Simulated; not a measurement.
Ideal-gas functions of `N[Si](O)(O)F` at 298.15 K and 1 bar, from a frequency run at PBE0-D4/def2-TZVP.

Molar mass 97.12 g/mol, point group C1 (symmetry number 1), electronic degeneracy 1, moments of inertia 122.657, 127.202, 138.517 u Å². Harmonic wavenumbers (cm⁻¹, unscaled): 191, 213, 274, 281, 348, 356, 366, 388, 407, 772, 805, 829, 844, 948, 988, 1007, 1579, 3627, 3723, 3932, 3934.

Use S(trans) = R[1.5 ln M + 2.5 ln T − 1.1517]; rotational temperatures θ = 24.2544 K / I; S(rot) = R[ln(√π/σ · √(T³/θAθBθC)) + 1.5]; for each mode x = 1.438777 ν̃/T, S = R[x/(eˣ − 1) − ln(1 − e⁻ˣ)] and H = RT x/(eˣ − 1); 1 cm⁻¹ = 0.0119627 kJ/mol; R = 8.31446 J/(mol·K).

Question: By hand: the entropy, in J/(mol·K).

Answer: Translation 165.9. Rotation: θ = 0.1977, 0.1907, 0.1751 K, giving 109.2. Vibration, mode by mode: 9.28, 8.44, 6.57, 6.39, 4.92, 4.77, 4.59, 4.22, 3.92, 0.97, 0.85, 0.77, 0.73, 0.48, 0.41, 0.38, 0.04, 0.00, 0.00, 0.00, 0.00, in all 57.7. Electronic 0.0. Sum 332.8 J/(mol·K).

Question: By hand: H − E and G − E in kJ/mol, counted from the electronic energy.

Answer: Zero-point energy ½ × 25812 × 0.0119627 = 154.4; thermal vibration 10.8; translation, rotation and pV give 4 RT = 9.9. H − E = 175.1 kJ/mol, and G − E = 175.1 − 298.15 × 332.8/1000 = 75.9 kJ/mol.

Vibration gives 17 % of the entropy. The sum counts one conformer and one mirror image; others add a mixing term.

Wall times of runs on this molecule (9 atoms): PBE0-D4/def2-TZVP relaxation, 13 s; PBE0-D4/def2-TZVP vibrational analysis, 61 s. They ran on 4 threads of Intel Xeon 6975P-C. The hosts were shared with other jobs. The program was a development build.
